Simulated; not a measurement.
Reactions of CH9BN2Si, SMILES `BN(C)[SiH2]N`.

Isolated molecules relaxed with PBE0-D4/def2-TZVP; ΔE leaves out vibrations. CBS: MP2 limit from def2 TZ/QZ plus the TZ coupled-cluster correction, frozen cores. This one scheme is used for every species. For Ga outer-core shells are correlated without core-valence functions, which leaves a few kJ/mol of doubt a bond. Scalar relativity is left out up to krypton. One conformer a species, not always the lowest.

Task: Order these by ΔE at CCSD(T)/CBS, lowest first. (Estimate.)
A. `BN(C)[SiH2]N` → `BNC` + `N[SiH]`
B. `BN(C)[SiH2]N` + `N[SiH](Cl)Cl` → `N[SiH2][Si](N)(Cl)Cl` + `BNC`
C. `BN(C)[SiH2]N` + H₂ → `BN(C)[SiH3]` + NH₃
D. `BN(C)[SiH2]N` + HCl → `BN(C)[SiH2]Cl` + NH₃
E. `BN(C)[SiH2]N` + `[OH][GaH2]` → `B[O][GaH2]` + `CN[SiH2]N`
F. `BN(C)[SiH2]N` + `OCO[SiH3]` → `BOCO[SiH3]` + `CN[SiH2]N`
G. `BN(C)[SiH2]N` → `NBC(N)[SiH3]`

Result: D (-12.1 kcal/mol), F (-1.0 kcal/mol), E (+2.6 kcal/mol), C (+9.0 kcal/mol), B (+12.8 kcal/mol), G (+27.4 kcal/mol), A (+49.0 kcal/mol).

Largest T1 diagnostic: 0.016, for `B[O][GaH2]`.

Wall times of runs on species here: PBE0-D4/def2-TZVP vibrational analysis (13 runs), 0.15 s to 3.8 min each. They ran on 2 to 4 threads of various AMD EPYC, Arm Neoverse and Intel Xeon processors (where recorded). Some shared hosts; development build.
